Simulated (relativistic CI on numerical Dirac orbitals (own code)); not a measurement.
A reference radial Dirac CI calculation of Am⁶⁰⁺ gave the lowest total energy -27456.02342 Ha in 10 SCF steps, from this input:

```
atom Am  Z=95  charge=60  electrons=35
nucleus A=243  rms_radius_fm=5.9048
hamiltonian dirac-coulomb  breit=on  qed=on  c_scale=1
orbitals kli  potential=per-configuration
slater_scale 1
correlation none
mixing on
grid step=0.0125 r_max=2.4
scf mixing=0.4 start=green max_iterations=150 tolerance=2e-08 node_fill=0.05
configurations
  [Ar] 3d10 4s2 4p5
end
```

One setting was then changed, and the output read:

```
SCF 1: [Ar] 3d10 4s2 4p5
 iter      energy (Ha)   residual   last orbital (Ha)
    1    -27263.945174   8.34e+00   -209.36221
    2    -27439.050109   4.77e+00   -181.33630
    3    -27521.726614   2.11e-01   -148.99922
    4    -27521.886408   1.22e-01   -149.15723
    5    -27521.965825   1.48e-03   -148.46967
    6    -27521.965599   8.86e-05   -148.47816
    7    -27521.965577   1.19e-06   -148.47773
    8    -27521.965577   1.39e-08   -148.47773
orbital energies (Ha): 3s -347.8634  3p1/2 -335.0075  3p3/2 -295.1388  3d3/2 -275.4657  3d5/2 -267.4013  4s -167.7954  4p1/2 -162.0413  4p3/2 -148.4777
configuration averages (Ha): Dirac-Coulomb, Breit, QED
  4p5                         -27521.965577   40.446309   29.968085
levels: no., configuration, term, J, E (cm-1), weight
   1 4p5                    2P*  3/2              0.0  1.00
   2 4p5                    2P*  1/2        2931787.4  1.00
lowest total energy -27456.003930 Ha
end: converged
```

**Question.** Which setting was changed?
A. speed of light
B. Breit term
C. node fill of the KLI weights
D. configuration list

**Answer.** C. The node fill of the KLI weights 0.
